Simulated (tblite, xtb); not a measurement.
C3H6O, charge +1, doublet, at a GFN2-xTB geometry (a state made from the parent by changing its charge; the spin is typed, not shown lowest). Base run: GFN1-xTB (xtb).

Geometry (Å):
```xyz
10

C     -1.1860    -0.1444    -0.7137
C     -0.0127    -0.0038     0.2422
C      1.2558     0.1658    -0.5775
O     -0.0758    -0.0232     1.4132
H     -1.3026    -1.2164    -0.9021
H     -1.0362     0.3709    -1.6594
H     -2.0691     0.2382    -0.1938
H      2.0883    -0.1711     0.0470
H      1.2292    -0.3776    -1.5194
H      1.3546     1.2359    -0.7841
```
Charge +1, spin multiplicity 2.
All else is at xtb's defaults.
Base energy -13.69176 Eh.

Programs used: tblite, xtb; a row that names a program was run with it.

Each row names what was changed in the base input (with any setting that the change needs).

| change | ΔE vs base (mEh) | SCF cycles |
|---|---|---|
| base | 0.000 | 10 |
| program = tblite; method = gfn1 | 0.000 | - |
| program = tblite; method = gfn1; option = (--efield, 0,0,0.1) | 2.994 | - |
| file = coord | 0.000 | 10 |
| acc = 0.0001 | 0.000 | 15 |
| program = tblite; method = gfn1; option = --spin-polarized | -3.270 | - |
| program = tblite; method = gfn1; option = (--guess, eeq) | 0.000 | - |
